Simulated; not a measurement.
Cf31+, 67 electrons, occupied as [Kr] 4d10 4f14 5s2 5p5.

Method: non-relativistic Kohn-Sham, LDA (Slater exchange, Perdew-Wang correlation), spin-unpolarised, spherical densities, point nucleus; relativity is left out, which matters for an element this heavy; computed with a radial shooting solver on a logarithmic mesh with Libxc functionals.

Energy parts (eV):
| part | energy |
|---|---|
| total | -799908.16 |
| kinetic | 799739.64 |
| electron-nucleus | -1835672.06 |
| Hartree | 247853.50 |
| exchange-correlation | -11829.24 |

Orbitals (lengths in bohr, moments of r in powers of bohr):
orbital  occ.  eigenvalue (eV)      <r>      <r^2>
1s          2        -115396.9  0.01543  0.0003180
2s          2        -21023.82  0.06440   0.004856
2p          6        -20418.81  0.05426   0.003558
3s          2        -6063.778   0.1594    0.02891
3p          6        -5763.363   0.1508    0.02626
3d         10        -5201.593   0.1303    0.01972
4s          2        -2203.660   0.3336     0.1250
4p          6        -2061.350   0.3314     0.1241
4d         10        -1795.272   0.3239     0.1201
4f         14        -1425.215   0.3033     0.1060
5s          2        -1071.164   0.6237     0.4325
5p          5        -1008.044   0.6343     0.4487

The highest occupied level is 5p at -1008.0 eV. For comparison, the ionisation energy in NIST's Atomic Spectra Database is 1050 eV (theoretical). In exact Kohn-Sham theory the highest level is minus the ionisation energy, but local and semilocal functionals leave it too shallow, through self-interaction and a potential that decays too fast; potentials with the right tail come closer. The density falls to 0.001 e/bohr^3 at r = 1.43 bohr. Summed over all electrons, <r^2> = 7.232 bohr^2, which gives a Langevin (diamagnetic) susceptibility term of -5.73 x 10^-6 cm^3/mol.

Beside tabulated values, note that spin-unpolarised runs miss the spin-polarisation part of the exchange energy of open shells.

The run behind this took 0.1 s (wall time) on one thread (processor not recorded).
